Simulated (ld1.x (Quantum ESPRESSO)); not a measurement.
## Pseudopotential generation for astatine (At): TM, PBE, fully relativistic.

ld1.x (Quantum ESPRESSO) 7.5 input, shortened:

```
&input
   title='At', zed=85., rel=2, dft='PBE', iswitch=3,
   config='[Xe] 4f14 5d10 6s2 6p5 6d-2', rel_dist='average'
 /
 &inputp
   pseudotype=2, tm=.true., lloc=0,
   nlcc=.true.
 /
3
6P  2  1   5.00   0.00  2.40  2.40  0.0
6D  3  2  -2.00  -0.05  2.55  2.55  0.0
6S  1  0   2.00   0.00  1.35  1.35  0.0
 &test
   configts(1)='6s2 6p5'
 /
```

Open shells are filled in proportion to 2j + 1 (rel_dist='average').

- Cutoffs needed: 100 Ry and 200 Ry (the cutoffs (Ry, on a coarse ladder) from which the occupation-weighted sum of valence levels, in a spherical-Bessel basis at the reference potential, stays within 10 and 1 mRy of its value at 400 Ry)
- Ghost test: ghost state, extra bound levels that the all-electron valence spectrum of the same l lacks: p1/2 at -1824.1 eV; a true bound ghost makes a file unfit for plane-wave use (spherical-Bessel basis up to 400 Ry, 20 bohr box)
- Largest excitation error: -247 meV (all-electron minus pseudo) for 6s2 6p1, out of 7 test configurations

The run behind this needed 2.1 s of wall time on one thread (processor not recorded).
